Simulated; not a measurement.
All-electron atom: Te+ in [Kr] 4d10 5s2 5p3.

Calculated with a radial shooting solver on a logarithmic mesh with Libxc functionals: Dirac Kohn-Sham, PBE, spin-unpolarised, spherical densities, finite nucleus; open shells fill j = l - 1/2 first; Fermi nuclear charge, rms radius 4.7423 fm.

Energy parts (eV):
part                       energy
total                 -184935.914
kinetic                195571.075
electron-nucleus      -448807.784
Hartree                 73084.577
exchange-correlation    -4783.782

Orbitals (lengths in bohr, moments of r in powers of bohr; <r^-3> diverges for s and p1/2; r(max) is where P^2 peaks):
| orbital | occ. | eigenvalue (eV) | <1/r> | <r^4> | <r^-3> | r(max) |
|---|---|---|---|---|---|---|
| 1s1/2 | 2 | -31613.32 | 55.57 | 2.872e-06 | - | 0.01793 |
| 2s1/2 | 2 | -4853.837 | 12.94 | 0.0004916 | - | 0.1015 |
| 2p1/2 | 2 | -4548.332 | 12.92 | 0.0003149 | - | 0.07795 |
| 2p3/2 | 4 | -4273.846 | 11.96 | 0.0003752 | 4906 | 0.08265 |
| 3s1/2 | 2 | -973.0150 | 4.603 | 0.02142 | - | 0.2928 |
| 3p1/2 | 2 | -847.3827 | 4.512 | 0.02054 | - | 0.2792 |
| 3p3/2 | 4 | -796.2235 | 4.275 | 0.02353 | 933.7 | 0.2898 |
| 3d3/2 | 4 | -574.6079 | 4.126 | 0.01947 | 148.5 | 0.2361 |
| 3d5/2 | 6 | -563.9104 | 4.065 | 0.02032 | 137.8 | 0.2391 |
| 4s1/2 | 2 | -172.9902 | 1.835 | 0.6460 | - | 0.7014 |
| 4p1/2 | 2 | -129.8143 | 1.722 | 0.8228 | - | 0.7218 |
| 4p3/2 | 4 | -120.1023 | 1.646 | 0.9480 | 177.4 | 0.7461 |
| 4d3/2 | 4 | -51.2348 | 1.381 | 2.087 | 20.87 | 0.8060 |
| 4d5/2 | 6 | -49.7662 | 1.362 | 2.199 | 19.16 | 0.8148 |
| 5s1/2 | 2 | -23.2505 | 0.6392 | 33.44 | - | 1.779 |
| 5p1/2 | 2 | -14.1754 | 0.5313 | 71.75 | - | 2.054 |
| 5p3/2 | 1 | -13.2548 | 0.5080 | 84.14 | 16.69 | 2.137 |
| 6s1/2 | 0 | -4.9067 | 0.2382 | 1489 | - | 4.809 |

The highest occupied level is 5p3/2 at -13.255 eV. For comparison, the ionisation energy in NIST's Atomic Spectra Database is 18.6 eV (measured). In exact Kohn-Sham theory the highest level is minus the ionisation energy, but local and semilocal functionals leave it too shallow, through self-interaction and a potential that decays too fast; potentials with the right tail come closer. Summed over all electrons, <r^2> = 49.14 bohr^2, which gives a Langevin (diamagnetic) susceptibility term of -38.9 x 10^-6 cm^3/mol. The electron density at the nucleus is 2.28e+05 e/bohr^3.

Beside tabulated values, note that spin-unpolarised runs miss the spin-polarisation part of the exchange energy of open shells.

Cost: the run behind this took 0.14 s (wall time) on one thread (processor not recorded).
